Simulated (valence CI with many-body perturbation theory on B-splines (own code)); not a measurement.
## Th41+: M1 decay

Computed by relativistic CI+MBPT: three valence electrons over a frozen Dirac-Fock core [Kr] 4d10, radial functions for each j: 8 s, 8 p, 9 d, 9 f, 6 g, 3 h, 2 i, with the one-electron correlation potential Σ1 (screened to all orders), the two-electron term Σ2, the three-electron term Σ3, Breit, model QED; selected single and double excitations, second order for the rest (own B-spline code, finite nucleus).

No measured spectrum was set against this ion. As an estimate, large intervals hold to a few tenths of a per cent, small ones and those within an open d or f shell to about a per cent. Core correlation moves these levels by up to 7100 cm⁻¹, and in measured spectra 5 to 20 % of such shifts remained as error; rates that hang on mixing are uncertain with them. Only levels of the ground parity were solved; by the run's estimate the other parity begins above the list, which can be wrong where configurations are misplaced.

Lines 51 to 100 of 120 in falling wavelength, among levels below 61.559 eV, chosen from the decays that carry over 1 % of a level's rate. Wavelengths and rates use the calculated energies. Weak lines are less certain than strong ones. Lines between different terms over intervals too small for the method are left out, as are lines whose strength nearly cancels.

Levels are named by their leading jj configuration (3d3/2^4 stands for four electrons in 3d with j = 3/2), which in mixed levels can hold well under half, so a name can repeat and another be missing. Letters in brackets count levels of one name in rising energy.

```tsv
λ vac (nm)	Upper	Lower	Type	A (s⁻¹)	Branch %
105.4	(4f5/2 4f7/2^2) J=1/2	(4f5/2^2 4f7/2) J=1/2	M1	1.86e+03	10.7
104.7	(4f5/2 4f7/2^2) J=7/2 [a]	(4f5/2^2 4f7/2) J=7/2 [a]	M1	6.63e+03	24.1
104.3	(4f5/2^2 4f7/2) J=11/2 [b]	(4f5/2^2 4f7/2) J=11/2 [a]	M1	5.64e+02	23.8
103.9	(4f5/2^2 4f7/2) J=3/2 [b]	(4f5/2^3) J=5/2	M1	4.53e+03	75.2
103.2	(4f5/2^2 4f7/2) J=5/2 [b]	(4f5/2^3) J=5/2	M1	7.46e+03	51.0
101.4	(4f5/2 4f7/2^2) J=7/2 [a]	(4f5/2^2 4f7/2) J=5/2 [a]	M1	1.94e+04	70.5
100.6	(4f5/2 4f7/2^2) J=5/2 [a]	(4f5/2^2 4f7/2) J=7/2 [b]	M1	2.32e+03	11.6
100.6	(4f7/2^3) J=9/2 [a]	(4f5/2 4f7/2^2) J=9/2 [a]	M1	4.93e+03	18.5
99.37	(4f5/2 4f7/2^2) J=13/2 [b]	(4f5/2^2 4f7/2) J=11/2 [b]	M1	4.04e+03	35.6
98.25	(4f5/2 4f7/2^2) J=7/2 [b]	(4f5/2 4f7/2^2) J=7/2 [a]	M1	7.65e+02	4.4
97.18	(4f5/2 4f7/2^2) J=15/2	(4f5/2^2 4f7/2) J=13/2	M1	1.02e+04	59.1
94.83	(4f5/2^2 4f7/2) J=7/2 [c]	(4f5/2^2 4f7/2) J=7/2 [b]	M1	1.30e+03	13.7
94.77	(4f5/2 4f7/2^2) J=9/2 [b]	(4f5/2^2 4f7/2) J=7/2 [b]	M1	1.70e+04	69.1
93.34	(4f5/2 4f7/2^2) J=11/2 [a]	(4f5/2^2 4f7/2) J=13/2	M1	1.86e+03	10.2
92.79	(4f5/2 4f7/2^2) J=3/2 [a]	(4f5/2^2 4f7/2) J=3/2 [a]	M1	2.33e+04	80.4
92.72	(4f5/2^2 4f7/2) J=9/2 [b]	(4f5/2^2 4f7/2) J=11/2 [a]	M1	2.37e+02	7.8
92.48	(4f5/2 4f7/2^2) J=3/2 [b]	(4f5/2^2 4f7/2) J=5/2 [b]	M1	4.21e+03	11.5
91.89	(4f5/2 4f7/2^2) J=3/2 [b]	(4f5/2^2 4f7/2) J=3/2 [b]	M1	8.99e+03	24.6
91.25	(4f5/2 4f7/2^2) J=3/2 [a]	(4f5/2^2 4f7/2) J=5/2 [a]	M1	3.66e+03	12.7
90.92	(4f5/2 4f7/2^2) J=3/2 [b]	(4f5/2^2 4f7/2) J=1/2	M1	1.60e+04	43.6
89.53	(4f5/2 4f7/2^2) J=9/2 [a]	(4f5/2^2 4f7/2) J=9/2 [a]	M1	1.99e+04	61.7
86.69	(4f5/2 4f7/2^2) J=7/2 [c]	(4f5/2 4f7/2^2) J=7/2 [a]	M1	3.89e+02	2.0
85.49	(4f5/2 4f7/2^2) J=13/2 [a]	(4f5/2^2 4f7/2) J=11/2 [a]	M1	3.35e+04	91.5
84.97	(4f5/2 4f7/2^2) J=7/2 [a]	(4f5/2^2 4f7/2) J=9/2 [a]	M1	4.15e+02	1.5
83.81	(4f5/2^2 4f7/2) J=9/2 [a]	(4f5/2^3) J=9/2	M1	1.52e+04	98.6
83.17	(4f5/2 4f7/2^2) J=5/2 [b]	(4f5/2^2 4f7/2) J=5/2 [b]	M1	1.79e+04	36.6
82.69	(4f5/2 4f7/2^2) J=5/2 [b]	(4f5/2^2 4f7/2) J=3/2 [b]	M1	8.78e+03	18.0
82.63	(4f5/2 4f7/2^2) J=11/2 [a]	(4f5/2^2 4f7/2) J=9/2 [a]	M1	1.14e+04	62.5
82.12	(4f5/2 4f7/2^2) J=5/2 [a]	(4f5/2^2 4f7/2) J=7/2 [a]	M1	6.69e+03	33.6
81.26	(4f5/2 4f7/2^2) J=5/2 [a]	(4f5/2^2 4f7/2) J=3/2 [a]	M1	6.21e+03	31.2
80.21	(4f5/2 4f7/2^2) J=13/2 [b]	(4f5/2^2 4f7/2) J=15/2	M1	1.96e+03	17.3
80.18	(4f7/2^3) J=15/2	(4f5/2 4f7/2^2) J=13/2 [a]	M1	2.80e+04	70.4
80.07	(4f5/2 4f7/2^2) J=5/2 [a]	(4f5/2^2 4f7/2) J=5/2 [a]	M1	2.46e+03	12.3
78.22	(4f5/2^2 4f7/2) J=7/2 [c]	(4f5/2^2 4f7/2) J=7/2 [a]	M1	3.26e+02	3.4
78.18	(4f5/2 4f7/2^2) J=9/2 [b]	(4f5/2^2 4f7/2) J=7/2 [a]	M1	9.14e+02	3.7
77.86	(4f5/2^2 4f7/2) J=1/2	(4f5/2^3) J=3/2	M1	1.15e+04	95.9
77.17	(4f5/2^2 4f7/2) J=3/2 [b]	(4f5/2^3) J=3/2	M1	4.15e+02	6.9
76.75	(4f5/2^2 4f7/2) J=5/2 [b]	(4f5/2^3) J=3/2	M1	6.76e+03	46.3
76.12	(4f5/2 4f7/2^2) J=17/2	(4f5/2^2 4f7/2) J=15/2	M1	9.22e+03	89.6
74.63	(4f7/2^3) J=9/2 [a]	(4f5/2^2 4f7/2) J=9/2 [b]	M1	4.51e+03	16.9
72.57	(4f5/2 4f7/2^2) J=1/2	(4f5/2^2 4f7/2) J=3/2 [a]	M1	1.83e+03	10.5
70.75	(4f5/2 4f7/2^2) J=5/2 [b]	(4f5/2^2 4f7/2) J=7/2 [b]	M1	9.24e+03	18.9
70.67	(4f5/2^2 4f7/2) J=7/2 [a]	(4f5/2^3) J=9/2	M1	3.36e+03	94.7
70.22	(4f5/2 4f7/2^2) J=9/2 [a]	(4f5/2^2 4f7/2) J=11/2 [a]	M1	4.13e+03	12.8
69.81	(4f5/2 4f7/2^2) J=11/2 [b]	(4f5/2^2 4f7/2) J=13/2	M1	1.53e+03	9.7
68.53	(4f7/2^3) J=9/2 [a]	(4f5/2^2 4f7/2) J=11/2 [b]	M1	5.06e+03	19.0
65.90	(4f5/2 4f7/2^2) J=11/2 [a]	(4f5/2^2 4f7/2) J=11/2 [a]	M1	4.25e+03	23.3
65.81	(4f5/2 4f7/2^2) J=13/2 [b]	(4f5/2^2 4f7/2) J=13/2	M1	4.16e+03	36.7
65.02	(4f5/2 4f7/2^2) J=7/2 [b]	(4f5/2^2 4f7/2) J=5/2 [b]	M1	1.04e+04	60.3
64.63	(4f5/2 4f7/2^2) J=3/2 [b]	(4f5/2^2 4f7/2) J=5/2 [a]	M1	6.49e+03	17.7
```

The run behind this took 86 s (wall time) on one thread of AMD EPYC 9R14 (Zen 4). The host was shared with other jobs, which can slow a run.
